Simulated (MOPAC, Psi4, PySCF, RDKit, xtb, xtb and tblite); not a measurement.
Conformational energy of SMILES CCCCC(F)(F)F. Scanned: dihedral C1–C2–C3–C4; all other coordinates were relaxed at GFN2-xTB. Points at φ and −φ are mirror images.

Geometry of the scan point at 165° (Å):
```
17

C     -2.5120     0.3408    -0.3266
C     -1.3077    -0.4761     0.1245
C      0.0034     0.2522    -0.1690
C      1.1746    -0.3674     0.5942
C      2.4705     0.3493     0.2826
F      3.5123    -0.1778     0.9488
F      2.7904     0.2965    -1.0195
F      2.4327     1.6500     0.6111
H     -3.4342    -0.1992    -0.1279
H     -2.5483     1.2897     0.2029
H     -2.4572     0.5455    -1.3934
H     -1.3088    -1.4463    -0.3750
H     -1.3852    -0.6562     1.1992
H      0.2096     0.2266    -1.2405
H     -0.0930     1.2992     0.1280
H      1.0137    -0.3009     1.6717
H      1.3060    -1.4165     0.3219
```

GFN2-xTB (xtb and tblite); MMFF94 // GFN2-xTB (RDKit); B3LYP/def2-SVP // GFN2-xTB (Psi4); B3LYP-D3(BJ)/def2-SVP // GFN2-xTB (Psi4); PBE/def2-SVP // GFN2-xTB (Psi4); PBE-D3(BJ)/def2-SVP // GFN2-xTB (Psi4); UFF // GFN2-xTB (RDKit); AM1, restricted, heats of formation // GFN2-xTB (MOPAC); PM6, restricted, heats of formation // GFN2-xTB (MOPAC); GFN1-xTB // GFN2-xTB (xtb); RKS-B3LYP/6-31G* = PySCF with restricted B3LYP/6-31G*, spherical d, density fitting // GFN2-xTB; RHF/STO-3G = restricted Hartree-Fock/STO-3G // GFN2-xTB (PySCF); RHF/6-31G* = restricted Hartree-Fock/6-31G*, spherical d, density fitting // GFN2-xTB in PySCF 2.14.0; RMP2/6-31G* = restricted MP2 (frozen core)/6-31G*, spherical d // GFN2-xTB run with PySCF 2.14.0.

Least-squares fit of E(φ) = a0 + Σ (a_n cos nφ + b_n sin nφ), n = 1 to 4, to the 24 scan points, in kJ/mol above the lowest point of each profile (levels whose profile four harmonics don't fit are not listed):

```json
[
 {"method": "GFN2-xTB", "a0": "7.08", "a1": "3.47", "b1": "0.00", "a2": "2.39", "b2": "0.00", "a3": "6.15", "b3": "0.00", "a4": "0.17", "b4": "0.00", "rms of fit": "0.18"},
 {"method": "MMFF94", "a0": "10.78", "a1": "3.35", "b1": "0.00", "a2": "1.25", "b2": "0.00", "a3": "8.41", "b3": "0.00", "a4": "-0.41", "b4": "0.00", "rms of fit": "0.21"},
 {"method": "B3LYP/def2-SVP", "a0": "9.54", "a1": "3.90", "b1": "0.00", "a2": "1.67", "b2": "0.00", "a3": "7.31", "b3": "0.00", "a4": "-0.05", "b4": "0.00", "rms of fit": "0.16"},
 {"method": "B3LYP-D3(BJ)/def2-SVP", "a0": "8.60", "a1": "2.77", "b1": "0.00", "a2": "1.67", "b2": "0.00", "a3": "7.51", "b3": "0.00", "a4": "-0.03", "b4": "0.00", "rms of fit": "0.19"},
 {"method": "PBE/def2-SVP", "a0": "9.07", "a1": "3.42", "b1": "0.00", "a2": "1.63", "b2": "0.00", "a3": "7.29", "b3": "0.00", "a4": "-0.07", "b4": "0.00", "rms of fit": "0.17"},
 {"method": "PBE-D3(BJ)/def2-SVP", "a0": "8.48", "a1": "2.74", "b1": "0.00", "a2": "1.64", "b2": "0.00", "a3": "7.40", "b3": "0.00", "a4": "-0.06", "b4": "0.00", "rms of fit": "0.18"},
 {"method": "UFF", "a0": "13.61", "a1": "7.44", "b1": "0.00", "a2": "3.91", "b2": "0.00", "a3": "9.75", "b3": "0.00", "a4": "-0.45", "b4": "0.00", "rms of fit": "0.22"},
 {"method": "AM1", "a0": "6.24", "a1": "4.32", "b1": "0.00", "a2": "1.92", "b2": "0.00", "a3": "3.85", "b3": "0.00", "a4": "0.07", "b4": "0.00", "rms of fit": "0.21"},
 {"method": "PM6", "a0": "5.31", "a1": "3.78", "b1": "0.00", "a2": "2.08", "b2": "0.00", "a3": "3.55", "b3": "0.00", "a4": "-0.06", "b4": "0.00", "rms of fit": "0.09"},
 {"method": "GFN1-xTB", "a0": "5.55", "a1": "2.45", "b1": "0.00", "a2": "1.72", "b2": "0.00", "a3": "4.75", "b3": "0.00", "a4": "-0.18", "b4": "0.00", "rms of fit": "0.09"},
 {"method": "RKS-B3LYP/6-31G*", "a0": "9.60", "a1": "4.39", "b1": "0.00", "a2": "1.88", "b2": "0.00", "a3": "7.31", "b3": "0.00", "a4": "0.20", "b4": "0.00", "rms of fit": "0.16"},
 {"method": "RHF/STO-3G", "a0": "9.81", "a1": "4.34", "b1": "0.00", "a2": "1.88", "b2": "0.00", "a3": "7.32", "b3": "0.00", "a4": "-0.07", "b4": "0.00", "rms of fit": "0.15"},
 {"method": "RHF/6-31G*", "a0": "10.81", "a1": "5.11", "b1": "0.00", "a2": "2.11", "b2": "0.00", "a3": "7.97", "b3": "0.00", "a4": "0.18", "b4": "0.00", "rms of fit": "0.22"},
 {"method": "RMP2/6-31G*", "a0": "9.43", "a1": "3.92", "b1": "0.00", "a2": "2.07", "b2": "0.00", "a3": "8.05", "b3": "0.00", "a4": "0.50", "b4": "0.00", "rms of fit": "0.27"}
]
```
